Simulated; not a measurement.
beryllium hydride (HBe), doublet, geometry from GFN2-xTB (such geometries of metal compounds can be far from the true shape).

The input:
Input:
```yaml
crystal:
  periodic: [false, false, false]
  atoms:
    - {symbol: Be, position_ang: [-0.00000000, -0.00000000, -0.26247756]}
    - {symbol: H, position_ang: [0.00000000, 0.00000000, 1.04991026]}
basis:
  gaussian:
    orbitals: def2-TZVP
hamiltonian:
  xc: hf
magnetization: {spin_polarized: true, initial_magnetization: 1}
```

Task: What is the computed <S^2> (HF/def2-TZVP run with an electronic-structure code)?

Result: 0.752

Task: What is the computed number of basis functions (HF/def2-TZVP)?

Result: 25

Task: Give the total energy at the level HF/def2-TZVP.

Result: -15.1508 Eh
